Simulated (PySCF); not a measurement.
**What settings do to a single point of [Ce(CO3)]2+**

The sound run of [Ce(CO3)]2+ (singlet) uses PySCF 2.14.0, RKS PBE0, Ce lcecp-2-SVP with ECP46, O def2-SVP, C def2-SVP; non-relativistic Hamiltonian with scalar-relativistic core potentials where named; density fitting; no spin-orbit coupling, grid (50, 194), threshold 1e-8 Eh and 55 cycles, at the relaxed geometry:

```xyz
5

Ce    0.0000    0.0000   -0.5299
O     1.0842    0.0000    1.1326
O    -1.0842    0.0000    1.1326
C     0.0000    0.0000    2.0508
O     0.0000    0.0000    3.2003
```

There Ce1 has a Mulliken charge of 2.13 e and the dipole about the centre of mass is 8.41 D. Each run below changes one thing and starts from free metal ions and neutral atoms unless it says otherwise; with 55 cycles, smearing, a level shift and second-order steps follow where DIIS fails, and their cycles count. Energy shifts count from the sound run. On f atoms grids over 110 angular points are at least (60, 302).

```tsv
change	outcome	cycles	energy shift (eV)	largest force component (eV/Å)	charge on Ce1 (e)	dipole about the centre of mass (D)
start from a density of up to 30 smeared cycles (not counted)	converged	8	0.0000	0.00	2.13	8.41
grid (99, 590)	converged	10	0.0000	0.01	2.13	8.41
charge changed by +1, spin kept, limit 97 cycles	refused	–	–	–	–	–
threshold 1e-05	converged	8	0.0000	0.00	2.13	8.42
all coordinates × 0.94	converged	10	1.18	11.20	2.01	7.63
```

Q: How does the run with this change end: cycle limit 3?

A: outcome not converged, cycles 3.

Forces carry noise of the integration grid, about 0.01 to 0.03 eV/Å.

Cost: 7 of the runs behind this (PySCF; inputs of 5 atoms; 1 unconverged or failed) lasted 0.6 to 26 s of wall time each (median 3.2 s), on 2 threads of Arm Neoverse V1. The hosts were shared with other jobs, which can slow a run.
